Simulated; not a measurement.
CClF$_{2}$, charge +1, singlet, at a GFN2-xTB geometry (a state made from the parent by changing its charge); CCSD(T)/6-31G**.

The input:
Input:
```yaml
crystal:
  periodic: [false, false, false]
  atoms:
    - {symbol: F, position_ang: [-1.13330522, -0.97686171, 0.02942727]}
    - {symbol: C, position_ang: [-0.35818438, 0.02660437, 0.00008232]}
    - {symbol: F, position_ang: [-0.97656473, 1.13357362, -0.02894239]}
    - {symbol: Cl, position_ang: [1.24340799, -0.09235491, -0.00028575]}
basis:
  gaussian:
    orbitals: 6-31G__.json
total_charge: 1
magnetization: {spin_polarized: false}
correlation: {method: ccsd_t, electrons: outside_noble_gas}
accuracy: high
```
The basis file holds 6-31G** in the JSON format of the Basis Set Exchange.

What the program printed (banner, timings and long lists left out):

```
Functional definition: HF
1283 factors; integrals over basis functions are off by at most 3.8e-9 eV
mean field evaluation 1: about -18930.9724 eV, gradient 4.8e1 eV
mean field evaluation 2: about -18931.0998 eV, gradient 4.8e1 eV
mean field evaluation 4: about -18935.0265 eV, gradient 2.5e0 eV
mean field evaluation 8: about -18935.0655 eV, gradient 1.8e-1 eV
mean field evaluation 16: about -18935.0657 eV, gradient 2.8e-8 eV
mean field -18935.06570340 eV, -695.8508299514 hartree, gradient 2.8e-8 eV, S^2 0.000000; 0 other end points of the search recorded, 0 dependent functions left out
8 core orbitals not correlated
reference -18935.06570340 eV, -695.8508299514 hartree; 12, 12 occupied and 44, 44 virtual orbitals, 1283 factors
second order -16.12857287 eV of doubles, -0.00000000 eV of singles
cycle   1  -15.92083750 eV  change    2.1e-1 eV  update   1.2e-1
cycle   2  -16.39045566 eV  change   -4.7e-1 eV  update   3.6e-2
cycle   3  -16.50144960 eV  change   -1.1e-1 eV  update   1.9e-2
cycle   4  -16.49265817 eV  change    8.8e-3 eV  update   4.7e-3
cycle   5  -16.48793372 eV  change    4.7e-3 eV  update   1.6e-3
cycle   6  -16.48808296 eV  change   -1.5e-4 eV  update   6.0e-4
cycle   7  -16.48785771 eV  change    2.3e-4 eV  update   2.0e-4
cycle   8  -16.48779582 eV  change    6.2e-5 eV  update   1.0e-4
cycle   9  -16.48787793 eV  change   -8.2e-5 eV  update   3.6e-5
cycle  10  -16.48787314 eV  change    4.8e-6 eV  update   9.0e-6
cycle  11  -16.48787575 eV  change   -2.6e-6 eV  update   2.3e-6
cycle  12  -16.48787704 eV  change   -1.3e-6 eV  update   7.1e-7
cycle  13  -16.48787678 eV  change    2.5e-7 eV  update   2.2e-7
cycle  14  -16.48787692 eV  change   -1.4e-7 eV  update   7.3e-8
cycle  15  -16.48787694 eV  change   -2.1e-8 eV  update   3.0e-8
cycle  16  -16.48787652 eV  change    4.2e-7 eV  update   1.1e-7
cycle  17  -16.48787655 eV  change   -3.0e-8 eV  update   3.2e-8
cycle  18  -16.48787651 eV  change    3.9e-8 eV  update   9.3e-9
cycle  19  -16.48787650 eV  change    4.9e-9 eV  update   3.8e-9
cycle  20  -16.48787650 eV  change    4.2e-9 eV  update  9.4e-10
cycle  21  -16.48787650 eV  change   6.3e-10 eV  update  3.0e-10
perturbative correction -0.51735326 eV, -0.0190123816 hartree
Total energy: -18952.07093316 eV, -696.4757606184 hartree
```
